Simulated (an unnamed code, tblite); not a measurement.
Forces on `C[Si](C)(C)[Si](C)(C)[Si](C)(C)[Si](C)(C)[Si](C)(C)[Si](C)(C)C` at its PBE-D4/def2-SVP geometry. The state is a singlet with charge 0.

The xTB rows come from tblite. Single mean-field runs in def2-TZVP are fitted with def2-universal-jkfit.

GFN1-xTB (tblite), largest force 0.62 eV/Å:

```xyz
62
positions Å, forces eV/Å
C    -2.297    3.910    3.418   -0.170    0.361    0.122
Si   -0.824    2.717    3.244   -0.276   -0.414   -0.258
C     0.537    3.571    2.228    0.250    0.254   -0.098
C    -0.154    2.320    4.979    0.131    0.084    0.322
Si   -1.589    0.748    2.196    0.500    0.024    0.199
C    -2.775   -0.133    3.411   -0.308   -0.120    0.118
C    -2.573    1.220    0.630   -0.233    0.003   -0.194
Si    0.176   -0.738    1.691   -0.141    0.360   -0.344
C    -0.473   -2.532    1.810    0.014   -0.334    0.091
C     1.559   -0.545    3.000    0.169   -0.074    0.293
Si    1.159   -0.426   -0.436   -0.547   -0.221    0.179
C     1.735    1.378   -0.677    0.201    0.256   -0.021
C     2.712   -1.546   -0.443    0.320   -0.083   -0.079
Si   -0.229   -0.984   -2.268    0.605   -0.038   -0.024
C    -1.153    0.569   -2.889   -0.248    0.173   -0.082
C    -1.509   -2.336   -1.843   -0.283   -0.101    0.071
Si    1.117   -1.728   -4.059   -0.394    0.152    0.341
C     2.484   -0.452   -4.409    0.293    0.140   -0.174
C     0.030   -1.898   -5.613   -0.054   -0.099   -0.411
C     1.903   -3.420   -3.687    0.189   -0.299   -0.084
H    -2.714    4.180    2.425    0.032    0.014    0.500
H    -1.991    4.851    3.924   -0.355   -0.285   -0.219
H    -3.113    3.454    4.015    0.223    0.362   -0.267
H     0.863    4.510    2.724    0.041   -0.330   -0.376
H     1.427    2.919    2.114   -0.254    0.414   -0.043
H     0.180    3.832    1.211    0.313   -0.019    0.373
H    -0.928    1.824    5.602    0.454    0.194   -0.093
H     0.156    3.249    5.502   -0.049   -0.500   -0.015
H     0.725    1.646    4.930   -0.338    0.289    0.246
H    -3.622    0.528    3.690    0.244   -0.441    0.028
H    -2.248   -0.423    4.344   -0.385    0.037   -0.310
H    -3.196   -1.055    2.959    0.030    0.327    0.373
H    -3.451    1.846    0.894    0.282   -0.238   -0.345
H    -2.943    0.321    0.094    0.036    0.484    0.070
H    -1.941    1.799   -0.073   -0.410   -0.194    0.172
H     0.328   -3.262    1.567   -0.473    0.107    0.140
H    -0.829   -2.748    2.839    0.083   -0.143   -0.472
H    -1.316   -2.709    1.113    0.314   -0.126    0.363
H     2.367   -1.287    2.831   -0.206    0.379    0.260
H     2.012    0.467    2.964   -0.052   -0.472    0.159
H     1.161   -0.704    4.024    0.380    0.091   -0.312
H     0.879    2.082   -0.643    0.466   -0.122   -0.053
H     2.455    1.680    0.112   -0.255    0.084   -0.412
H     2.238    1.498   -1.660   -0.160    0.193    0.440
H     2.439   -2.616   -0.336    0.305    0.390   -0.042
H     3.387   -1.282    0.398   -0.110   -0.271   -0.405
H     3.286   -1.433   -1.386   -0.049   -0.201    0.467
H    -0.440    1.379   -3.145   -0.455   -0.206    0.049
H    -1.737    0.330   -3.802    0.134    0.326    0.351
H    -1.858    0.961   -2.128    0.210    0.023   -0.473
H    -1.016   -3.251   -1.456   -0.377    0.276   -0.147
H    -2.095   -2.617   -2.743    0.109   -0.046    0.483
H    -2.223   -1.980   -1.071    0.161   -0.346   -0.318
H     2.051    0.545   -4.634    0.365   -0.332    0.062
H     3.164   -0.334   -3.539   -0.166    0.091   -0.476
H     3.100   -0.757   -5.281   -0.111    0.316    0.370
H    -0.436   -0.929   -5.886    0.103   -0.488   -0.055
H    -0.785   -2.633   -5.451    0.267    0.333   -0.261
H     0.630   -2.243   -6.482   -0.441    0.143    0.198
H     2.499   -3.773   -4.556   -0.169   -0.061    0.469
H     1.123   -4.182   -3.480    0.467    0.164   -0.056
H     2.575   -3.375   -2.808   -0.223   -0.239   -0.393
```

GFN2-xTB (tblite), largest force 0.83 eV/Å:

```
C -0.497 0.626 0.163
Si -0.307 -0.415 -0.245
C 0.546 0.410 -0.321
C 0.275 -0.016 0.703
Si 0.483 0.057 0.263
C -0.544 -0.282 0.339
C -0.407 0.100 -0.492
Si -0.121 0.290 -0.284
C -0.103 -0.663 0.135
C 0.415 -0.044 0.552
Si -0.500 -0.233 0.154
C 0.307 0.580 -0.071
C 0.624 -0.263 -0.101
Si 0.641 -0.003 -0.072
C -0.431 0.459 -0.221
C -0.533 -0.360 0.164
Si -0.422 0.122 0.281
C 0.577 0.433 -0.230
C -0.293 -0.138 -0.767
C 0.356 -0.680 0.013
H 0.254 -0.142 0.701
H -0.347 -0.536 -0.334
H 0.526 0.365 -0.407
H -0.123 -0.593 -0.426
H -0.585 0.492 0.064
H 0.286 -0.147 0.698
H 0.571 0.343 -0.381
H -0.157 -0.682 -0.223
H -0.600 0.481 0.094
H 0.493 -0.534 -0.110
H -0.399 0.186 -0.635
H 0.213 0.602 0.388
H 0.553 -0.425 -0.287
H 0.193 0.659 0.308
H -0.465 -0.377 0.478
H -0.612 0.391 0.190
H 0.216 0.027 -0.723
H 0.592 0.088 0.514
H -0.500 0.533 0.208
H -0.289 -0.714 0.046
H 0.384 0.110 -0.621
H 0.626 -0.471 -0.031
H -0.464 -0.105 -0.591
H -0.319 0.025 0.699
H 0.217 0.743 -0.067
H -0.378 -0.247 -0.602
H -0.270 -0.160 0.669
H -0.533 -0.542 0.172
H 0.328 0.285 0.601
H 0.441 -0.199 -0.601
H -0.374 0.623 -0.278
H 0.335 0.121 0.665
H 0.414 -0.329 -0.528
H 0.349 -0.665 0.140
H -0.430 -0.044 -0.635
H -0.327 0.308 0.585
H 0.304 -0.684 0.134
H 0.541 0.505 -0.168
H -0.515 0.224 0.454
H -0.348 0.112 0.640
H 0.579 0.482 -0.136
H -0.448 -0.092 -0.626
```

PBE-D4/def2-TZVP (unnamed code), largest force 0.31 eV/Å:

```
C -0.127 0.113 0.017
Si 0.025 0.098 0.045
C 0.120 0.077 -0.082
C 0.055 -0.028 0.152
Si -0.109 -0.027 0.005
C -0.117 -0.089 0.108
C -0.086 0.045 -0.135
Si 0.040 -0.086 0.069
C -0.060 -0.168 0.019
C 0.129 0.018 0.119
Si 0.112 0.030 -0.009
C 0.052 0.164 -0.024
C 0.147 -0.096 -0.002
Si -0.099 0.018 -0.030
C -0.089 0.139 -0.062
C -0.122 -0.116 0.044
Si 0.055 -0.036 -0.085
C 0.126 0.105 -0.033
C -0.094 -0.015 -0.140
C 0.068 -0.149 0.022
H 0.112 -0.069 0.268
H -0.083 -0.251 -0.134
H 0.219 0.128 -0.159
H -0.084 -0.248 -0.134
H -0.242 0.183 0.035
H 0.098 -0.068 0.276
H 0.209 0.134 -0.165
H -0.084 -0.249 -0.140
H -0.235 0.183 0.016
H 0.228 -0.182 -0.074
H -0.148 0.076 -0.254
H 0.110 0.249 0.128
H 0.234 -0.171 -0.076
H 0.095 0.246 0.143
H -0.179 -0.151 0.192
H -0.217 0.196 0.067
H 0.098 0.052 -0.279
H 0.231 0.043 0.193
H -0.219 0.200 0.047
H -0.118 -0.279 0.016
H 0.111 0.044 -0.274
H 0.241 -0.192 -0.015
H -0.194 -0.082 -0.219
H -0.133 -0.024 0.270
H 0.080 0.290 -0.029
H -0.179 -0.073 -0.223
H -0.153 -0.036 0.260
H -0.197 -0.216 0.070
H 0.153 0.067 0.244
H 0.189 -0.106 -0.216
H -0.140 0.245 -0.104
H 0.154 0.073 0.245
H 0.193 -0.102 -0.211
H 0.118 -0.266 0.057
H -0.184 -0.032 -0.241
H -0.164 0.084 0.232
H 0.126 -0.261 0.070
H 0.219 0.196 -0.050
H -0.159 0.091 0.231
H -0.159 0.091 0.232
H 0.209 0.202 -0.057
H -0.179 -0.013 -0.238
```

Wall times with 62 atoms in the input: PBE-D4/def2-TZVP single point in the unnamed code, 9 s on one NVIDIA H100 GPU, with 2 threads of AMD EPYC 7R13. The hosts and some GPUs were shared with other jobs. The unnamed code was a development build.
